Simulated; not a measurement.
B₂O₅H₄. Charge 0, multiplicity 1. Geometry PBE-D4/def2-SVP; atoms count from 1.

Cartesian coordinates in Å:
```
B -1.0503 -1.5536 0.3520
B 0.6510 1.4958 -0.4431
O -0.4478 0.6190 -0.3380
O 0.3804 2.7087 -1.0097
O 1.9035 1.1837 -0.0192
O -0.0177 -0.6313 0.2869
O -0.7639 -2.7534 0.9227
H 1.8973 0.2820 0.3536
H -2.1569 -1.3205 -0.0724
H 0.1602 -2.8230 1.2301
H -0.5557 2.7927 -1.2630
```

The structure holds one bond between oxygen atoms, so isomers without such links may lie far lower. The structure comes from a short search, and lower isomers may exist.

(1) Estimate the Mulliken populations from the PBE0/def2-TZVP orbitals of the program.

(2) And the Mayer bond orders between bonded heavy atoms (over 0.3)?

Results:

(1) 
```csv
atom,charge (e)
B1,0.24
B2,0.38
O3,-0.18
O4,-0.42
O5,-0.41
O6,-0.22
O7,-0.40
H8,0.34
H9,0.02
H10,0.33
H11,0.33
```
Mulliken values and Mayer orders depend strongly on the basis.

(2) B1–O6 1.17 (1.39 Å); B1–O7 1.37 (1.36 Å); B2–O3 1.11 (1.41 Å); B2–O4 1.33 (1.37 Å); B2–O5 1.33 (1.36 Å); O3–O6 0.80 (1.46 Å).
